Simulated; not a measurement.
Results of a calculation; reference values are marked as such.
Ionisation ladder of niobium, from Nb I to Nb XXII. Each ion is in the ground configuration listed by NIST, and IE = E(next ion) - E(this ion). Code: a radial shooting solver on a logarithmic mesh with Libxc functionals. Model: scalar-relativistic Kohn-Sham, PBE, spin-unpolarised, spherical densities, point nucleus.

Nb I: configuration [Kr] 4d4 5s1; E (hartree) -3819.61213; IE, Delta-SCF (eV) 6.637; <r> HOMO (bohr) 2.22; IE, NIST (eV) 6.759; kind exp.; error (eV) -0.121
Nb II: configuration [Kr] 4d4; E (hartree) -3819.36821; IE, Delta-SCF (eV) 14.040; <r> HOMO (bohr) 2.06; IE, NIST (eV) 14.320; kind semi-emp.; error (eV) -0.280
Nb III: configuration [Kr] 4d3; E (hartree) -3818.85224; IE, Delta-SCF (eV) 24.724; <r> HOMO (bohr) 1.85; IE, NIST (eV) 25.040; kind semi-emp.; error (eV) -0.316
Nb IV: configuration [Kr] 4d2; E (hartree) -3817.94364; IE, Delta-SCF (eV) 36.906; <r> HOMO (bohr) 1.71; IE, NIST (eV) 37.61; kind exp.; error (eV) -0.705
Nb V: configuration [Kr] 4d1; E (hartree) -3816.58738; IE, Delta-SCF (eV) 50.290; <r> HOMO (bohr) 1.61; IE, NIST (eV) 50.573; kind exp.; error (eV) -0.282
Nb VI: configuration [Kr]; E (hartree) -3814.73925; IE, Delta-SCF (eV) 102.81; <r> HOMO (bohr) 1.23; IE, NIST (eV) 102.07; kind semi-emp.; error (eV) +0.7
Nb VII: configuration [Ar] 3d10 4s2 4p5; E (hartree) -3810.96117; IE, Delta-SCF (eV) 120.87; <r> HOMO (bohr) 1.20; IE, NIST (eV) 119.1; kind exp.; error (eV) +1.8
Nb VIII: configuration [Ar] 3d10 4s2 4p4; E (hartree) -3806.51933; IE, Delta-SCF (eV) 139.51; <r> HOMO (bohr) 1.17; IE, NIST (eV) 136; kind theory; error (eV) +3.5
Nb IX: configuration [Ar] 3d10 4s2 4p3; E (hartree) -3801.39239; IE, Delta-SCF (eV) 158.67; <r> HOMO (bohr) 1.15; IE, NIST (eV) 159; kind semi-emp.; error (eV) -0.5
Nb X: configuration [Ar] 3d10 4s2 4p2; E (hartree) -3795.56121; IE, Delta-SCF (eV) 178.30; <r> HOMO (bohr) 1.12; IE, NIST (eV) 180; kind theory; error (eV) -1.7
Nb XI: configuration [Ar] 3d10 4s2 4p1; E (hartree) -3789.00894; IE, Delta-SCF (eV) 198.31; <r> HOMO (bohr) 1.10; IE, NIST (eV) 200.3; kind semi-emp.; error (eV) -2.0
Nb XII: configuration [Ar] 3d10 4s2; E (hartree) -3781.72113; IE, Delta-SCF (eV) 248.06; <r> HOMO (bohr) 1.02; IE, NIST (eV) 246.1; kind semi-emp.; error (eV) +2.0
Nb XIII: configuration [Ar] 3d10 4s1; E (hartree) -3772.60496; IE, Delta-SCF (eV) 270.10; <r> HOMO (bohr) 1.01; IE, NIST (eV) 268.59; kind exp.; error (eV) +1.5
Nb XIV: configuration [Ar] 3d10; E (hartree) -3762.67883; IE, Delta-SCF (eV) 484.48; <r> HOMO (bohr) 0.421; IE, NIST (eV) 483; kind semi-emp.; error (eV) +2.0
Nb XV: configuration [Ar] 3d9; E (hartree) -3744.87469; IE, Delta-SCF (eV) 535.12; <r> HOMO (bohr) 0.413; IE, NIST (eV) 530; kind theory; error (eV) +5.1
Nb XVI: configuration [Ar] 3d8; E (hartree) -3725.20922; IE, Delta-SCF (eV) 587.46; <r> HOMO (bohr) 0.404; IE, NIST (eV) 581; kind theory; error (eV) +6.5
Nb XVII: configuration [Ar] 3d7; E (hartree) -3703.62041; IE, Delta-SCF (eV) 641.45; <r> HOMO (bohr) 0.396; IE, NIST (eV) 636; kind theory; error (eV) +5.5
Nb XVIII: configuration [Ar] 3d6; E (hartree) -3680.04751; IE, Delta-SCF (eV) 697.06; <r> HOMO (bohr) 0.389; IE, NIST (eV) 688; kind theory; error (eV) +9.1
Nb XIX: configuration [Ar] 3d5; E (hartree) -3654.43093; IE, Delta-SCF (eV) 754.26; <r> HOMO (bohr) 0.382; IE, NIST (eV) 758; kind theory; error (eV) -3.7
Nb XX: configuration [Ar] 3d4; E (hartree) -3626.71225; IE, Delta-SCF (eV) 813.02; <r> HOMO (bohr) 0.375; IE, NIST (eV) 816; kind theory; error (eV) -3.0
Nb XXI: configuration [Ar] 3d3; E (hartree) -3596.83420; IE, Delta-SCF (eV) 873.31; <r> HOMO (bohr) 0.368; IE, NIST (eV) 877; kind theory; error (eV) -3.7
Nb XXII: configuration [Ar] 3d2; E (hartree) -3564.74071; IE, Delta-SCF (eV) 935.08; <r> HOMO (bohr) 0.362; IE, NIST (eV) 940; kind theory; error (eV) -4.9

Reference values: NIST Atomic Spectra Database (exp. = measured, semi-emp. = semi-empirical, theory = theoretical value adopted there). Errors are taken from the NIST values before rounding. The ionisation energy per charge of the ion left behind rises most, in proportion, at Nb VI ([Kr]), from 10.058 to 17.134 eV. Against the entries that are not theoretical the mean signed error is -0.4 % and the largest -2.0 %. Spin polarisation and multiplet splitting are left out, so open shells lie too high by an amount that depends on their filling.

Beside tabulated values, note that spin-unpolarised runs miss the spin-polarisation part of the exchange energy of open shells.

Cost: 23 timed runs behind this took 0.07 to 0.11 s of wall time each (median 0.08 s), on one thread (processor not recorded).
